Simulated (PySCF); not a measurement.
Ligand exchange on a metal centre used in film growth or etching (Ta OH-CH3). All species are isolated molecules in the gas phase. One relaxed conformer stands for each flexible species; it need not be the lowest.

The HOMO from two functionals at the same geometries (TPSS-D3(BJ)/def2-SVP), both in PySCF: PBE-D3(BJ)/def2-TZVP and TPSSh-D3(BJ)/def2-TZVP. 

| species | PBE-D3(BJ)/def2-TZVP (eV) |
|---|---|
| 0 of 5 OH replaced by CH3 | -6.89 |
| 2 of 5 OH replaced by CH3 ([Ta(OH)3(CH3)2]) | -5.86 |
| 3 of 5 OH replaced by CH3 | -5.78 |
| 4 of 5 OH replaced by CH3 | -5.72 |

Problem. What does TPSSh-D3(BJ)/def2-TZVP give for each?

Solution. 
- 0 of 5 OH replaced by CH3: -7.63
- 2 of 5 OH replaced by CH3 ([Ta(OH)3(CH3)2]): -6.46
- 3 of 5 OH replaced by CH3: -6.36
- 4 of 5 OH replaced by CH3: -6.30
Over these rows, drawn at random from the members with no instability flagged (it was tested for open shells, ions and some series alone), PBE minus TPSSh-D3(BJ): mean +0.63 eV, from +0.58 eV to +0.75 eV.
